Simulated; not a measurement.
`N#C[SiH](Cl)[SiH2]F` + `CN[SiH3]` → `CN([SiH3])[SiH2]F` + `N#C[SiH2]Cl`  (cleavage of the Si–Si bond)

Program: an electronic-structure code. Geometries: PBE0-D4/def2-TZVP. ΔE: electronic, gas phase. CCSD(T)/CBS adds triple-zeta CCSD(T) − MP2 to the extrapolated MP2 energy (def2 sets, frozen cores). Functionals use def2-TZVPP. B3LYP here is the variant with VWN-RPA as its local correlation; programs differ in this. Each species was taken in one conformer, which may not be the lowest.

`N#C[SiH](Cl)[SiH2]F`:

Cartesian coordinates in Å:
```
N 1.746 -1.957 1.578
C 0.862 -1.259 1.336
Si -0.515 -0.136 0.826
Cl -0.563 1.444 2.121
Si 0.012 0.570 -1.352
F -1.175 1.504 -1.880
H -1.768 -0.911 0.952
H 1.271 1.352 -1.333
H 0.129 -0.606 -2.248
```

`CN[SiH3]`:

Cartesian coordinates in Å:
```
C -0.440 -1.307 -0.226
N 0.423 -0.320 0.386
Si 0.234 1.368 0.141
H -0.461 -2.227 0.366
H -1.464 -0.926 -0.259
H -0.153 -1.570 -1.253
H 1.349 -0.661 0.587
H -1.157 1.748 0.508
H 0.449 1.838 -1.263
H 1.220 2.057 1.013
```

`CN([SiH3])[SiH2]F`:

Cartesian coordinates in Å:
```
C -0.915 -0.942 -0.757
N 0.028 -0.064 -0.063
Si 0.338 -0.449 1.599
Si 0.599 1.332 -0.859
F -0.476 2.521 -0.871
H -0.879 -0.771 -1.836
H -1.946 -0.779 -0.427
H -0.665 -1.994 -0.586
H 0.891 -1.828 1.697
H -0.915 -0.412 2.403
H 1.306 0.539 2.134
H 1.793 1.838 -0.150
H 0.840 1.007 -2.285
```

`N#C[SiH2]Cl`:

```xyz
6

N     2.043    0.624    1.196
C     1.065    0.352    0.651
Si   -0.515   -0.060   -0.207
Cl   -0.146   -1.544   -1.548
H    -0.975    1.154   -0.907
H    -1.471   -0.526    0.815
```

CCSD(T)/CBS gives -94.7 kJ/mol.

Question: Another level gave -77.7 kJ/mol. Which?
A. B3LYP/def2-TZVPP
B. PBE-D4/def2-TZVPP
C. PBE0-D4/def2-TZVPP
D. HF/def2-TZVPP

Answer: C. PBE0-D4 -77.7, PBE-D4 -71.3, B3LYP -83.3, HF/def2-TZVPP -97.7 kJ/mol.

Largest T1 diagnostic among the species: 0.012.

The D4 term adds −3.4 kJ/mol with B3LYP and −1.6 kJ/mol with PBE0; it sums over pairs of atoms, weighted by their polarisabilities, and B3LYP, whose exchange is more repulsive, gets the larger term. From PBE to PBE0 (25 % exact exchange), in def2-TZVPP and without D4, ΔE moves by −6.9 kJ/mol.

CCSD(T)/CBS has its own doubt, a few kJ/mol and more with outer-core shells, so smaller differences from it don't rank the levels.

Wall times of runs on species here (6 to 13 atoms): PBE-D4/def2-TZVPP single point (4 runs), 1.7 to 4.6 s each; PBE0-D4/def2-TZVPP single point (4 runs), 2.1 to 5.5 s each; PBE0-D4/def2-TZVP relaxation (4 runs), 15 to 37 s each; CCSD(T)/def2-TZVPP single point (4 runs), 22 s to 4.1 min each; PBE0-D4/def2-TZVP vibrational analysis (3 runs), 52 s to 2.9 min each. They ran on 2 to 4 threads of Intel Xeon Platinum 8581C (where recorded). Some hosts were shared, and the program was a development build.
